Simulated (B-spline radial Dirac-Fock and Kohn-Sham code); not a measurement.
**Electron momentum distribution of Pa⁶⁴⁺: Compton profiles**

System: protactinium as Pa⁶⁴⁺ in the configuration 1s2 2s2 2p6 3s2 3p6 3d9.

Method: the impulse approximation on relativistic Hartree-Fock (Dirac-Fock) wave functions, averaged over the configuration. Computed with a B-spline atomic structure program. pz is in atomic units of momentum; subshell profiles are per electron, for a selection of subshells; open shells are spread over both j values by their weights.

| pz | J total | J 2p3/2 | J 3p1/2 | J 3p3/2 | J 3d5/2 |
| --- | --- | --- | --- | --- | --- |
| 0 | 0.6997 | 0.0153 | 0.0333 | 0.0366 | 0.0243 |
| 1 | 0.6977 | 0.0153 | 0.0333 | 0.0366 | 0.0243 |
| 1.2 | 0.6968 | 0.0153 | 0.0333 | 0.0366 | 0.0243 |
| 1.4 | 0.6958 | 0.0153 | 0.0333 | 0.0366 | 0.0243 |
| 1.6 | 0.6946 | 0.0153 | 0.0333 | 0.0366 | 0.0243 |
| 1.8 | 0.6933 | 0.0153 | 0.0333 | 0.0366 | 0.0243 |
| 2 | 0.6917 | 0.0153 | 0.0333 | 0.0366 | 0.0243 |
| 2.5 | 0.6873 | 0.0153 | 0.0333 | 0.0365 | 0.0243 |
| 3 | 0.6818 | 0.0153 | 0.0332 | 0.0364 | 0.0243 |
| 4 | 0.6678 | 0.0153 | 0.0329 | 0.0359 | 0.0243 |
| 5 | 0.6499 | 0.0153 | 0.0324 | 0.0351 | 0.0243 |
| 7 | 0.6032 | 0.0152 | 0.0302 | 0.0319 | 0.0241 |
| 10 | 0.5132 | 0.0150 | 0.0242 | 0.0238 | 0.0229 |
| 15 | 0.3540 | 0.0139 | 0.0119 | 0.00971 | 0.0177 |
| 20 | 0.2321 | 0.0120 | 0.00430 | 0.00314 | 0.0110 |
| 30 | 0.1052 | 0.00748 | 0.00132 | 0.00173 | 0.00300 |
| 40 | 0.05323 | 0.00393 | 0.00122 | 0.00132 | 0.000727 |
| 60 | 0.01824 | 0.000942 | 0.000519 | 0.000361 | 5.40e-05 |
| 100 | 0.004377 | 7.21e-05 | 6.79e-05 | 2.60e-05 | 1.03e-06 |

J(0) = 0.6997. The 3p3/2 subshell gives the largest part, 21 %.

Mean momentum ⟨p⟩ by subshell (a.u.): 1s1/2 109, 2s1/2 38.9, 2p1/2 50.5, 2p3/2 41.0, 3s1/2 20.0, 3p1/2 23.7, 3p3/2 20.9, 3d3/2 25.0, 3d5/2 24.1.
